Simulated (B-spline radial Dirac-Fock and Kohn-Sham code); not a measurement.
## Binding energies of Ds⁸¹⁺

System: darmstadtium as Ds⁸¹⁺ in the configuration [Ar] 3d10 4s1 (predicted ground configuration); nuclear rms radius 6.0522 fm (A = 282).

The run's input, task.json:

```json
{"items": [{
  "Z": 110,
  "q": 81,
  "cfg": [[1, 0, 2], [2, 0, 2], [2, 1, 6], [3, 0, 2], [3, 1, 6], [3, 2, 10], [4, 0, 1]],
  "A": 282,
  "rrms": 6.0522,
  "do": ["binding"]
}]}
```

Run with: `python xray_run.py task.json out`

Method: Dirac-Fock energy differences between relaxed states, corrected for Breit and QED terms. Computed with a radial atomic solver. Correlation and solid-state effects are left out. Energies are counted from the vacuum level. Subshells whose hole state is unreliable or did not converge are left out.

All terms are in eV, carry their sign (relaxation lowers the binding energy) and add up to the binding energy; ⟨r⟩ is the mean radius of the orbital in the initial state.

```
subshell  −ε (Koopmans)  relaxation     Gaunt  retardation  self-energy  vacuum polarisation  binding energy  ⟨r⟩ (bohr)
      1s       189429.9      -74.07  -1009.21        96.23      -748.06               252.43        187947.2       0.010
      2s        43158.4      -26.85   -140.50        12.01      -142.23                48.24         42909.0       0.042
   2p1/2        42138.4      -30.95   -230.31        16.65       -30.06                11.39         41875.1       0.032
   2p3/2        32288.2      -21.33   -128.01        33.92       -13.35                -1.13         32158.3       0.045
   3p1/2        15219.5       -5.29    -53.17         3.34        -8.52                 3.26         15159.1       0.100
   3p3/2        12724.3       -3.22    -29.48         8.13        -4.47                -0.32         12694.9       0.121
   3d3/2        12050.8       -4.88    -23.63         2.62         1.19                -0.37               ?       0.103
   3d5/2        11607.3       -4.06    -17.39         2.89         0.19                -0.32         11588.6       0.109
      4s         7773.2       -0.38    -12.44         1.47       -12.12                 4.29          7754.0       0.215
```

Question: Which binding energy belongs in the row of 3d3/2?

Answer: 12025.7 eV, the sum of the terms in that row (to rounding).

For the deepest level, K (1s), the Breit terms make up -0.486 % of the binding energy, QED -0.264 % and orbital relaxation -0.039 %.

Going to the tabulated ground configuration of the next ion removes an electron from N1 (4s), computed at 7754.0 eV. NIST lists 7750 ± 160 eV as the ionisation energy of this species (theoretical), -4.00 eV from the computed value, within the stated uncertainty.
